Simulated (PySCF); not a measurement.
C3H8N2Si.
Z-matrix (Å and degrees, PBE0-D3(BJ)/def2-SVP geometry), rows numbered from 1:
```
C 
N   1  1.4350
C   2  1.2702  1  119.27
Si  3  1.8892  2  119.26  1   177.50
C   4  1.9034  3  108.58  2   -97.51
N   5  1.2728  4  126.98  3  -119.60
H   1  1.1022  2  109.15  3   122.46
H   1  1.1022  2  109.12  3  -121.99
H   1  1.1084  2  113.99  3     0.19
H   3  1.1158  2  120.73  1     0.41
H   4  1.4980  3  110.73  2   145.80
H   4  1.4906  3  109.32  2    23.29
H   5  1.1083  4  116.77  3    59.45
H   6  1.0285  5  110.68  4    -0.86
```

The closed-shell ground state was solved at several levels (PySCF, density fitting, gas phase, non-relativistic).

```tsv
level	basis functions	total energy (Eh)	HOMO (eV)	LUMO (eV)	gap (eV)	dipole (D)
HF/def2-SVPD	188	-515.7871	-10.58	2.32	12.90	2.70
PBE0/6-31G*	104	-517.6473	-6.87	-1.04	5.83	2.45
PBE0/def2-TZVPD	300	-517.7690	-7.13	-1.49	5.64	2.45
PBE0/IGLO-III	299	-517.7745	-7.13	-1.47	5.66	2.47
PBE0/6-31+G*	128	-517.6581	-7.13	-1.41	5.72	2.66
PBE0/pcSseg-0	74	-516.7791	-6.81	-1.16	5.65	2.97
PBE0/cc-pVDZ	128	-517.6816	-6.87	-1.09	5.78	2.24
PBE0/aug-cc-pVDZ	214	-517.7014	-7.12	-1.44	5.68	2.45
```

**Question.** Estimate the row for PBE0/def2-TZVP, a basis of 240 functions; the other rows only guide the guess.

**Answer.** Total energy -517.7673 Eh, HOMO -7.10 eV, LUMO -1.42 eV, gap 5.68 eV, dipole 2.44 D.

**Question.** How much does the basis alone move the frontier levels among the 8 PBE0 rows (the withheld one included)?

**Answer.** The HOMO by 0.32 eV and the LUMO by 0.45 eV. By rising basis size (HOMO, LUMO in eV): pcSseg-0 -6.81, -1.16; 6-31G* -6.87, -1.04; 6-31+G* -7.13, -1.41; cc-pVDZ -6.87, -1.09; aug-cc-pVDZ -7.12, -1.44; def2-TZVP -7.10, -1.42; IGLO-III -7.13, -1.47; def2-TZVPD -7.13, -1.49.

**Question.** How far do the dipole and the HOMO energy spread over the levels?

**Answer.** The dipole runs from 2.24 to 2.97 D (mean 2.54 D) and the HOMO from -10.58 to -6.81 eV.

One conformer stands for the species.

Timing: 9 timed runs behind this (inputs of 14 atoms) took 5.5 to 55 s of wall time each (median 28 s), on one thread of Arm Neoverse V2. For example: PBE0/pcSseg-0 NMR shielding, 5.5 s; PBE0/cc-pVDZ NMR shielding, 11 s; TDDFT PBE0/6-31+G*, 15 s; TDDFT HF/def2-SVPD, 29 s; TDDFT PBE0/def2-TZVP, 32 s; TDDFT PBE0/def2-TZVPD, 55 s. The times give a sense of scale, and aren't a controlled comparison. The hosts were shared with other jobs.
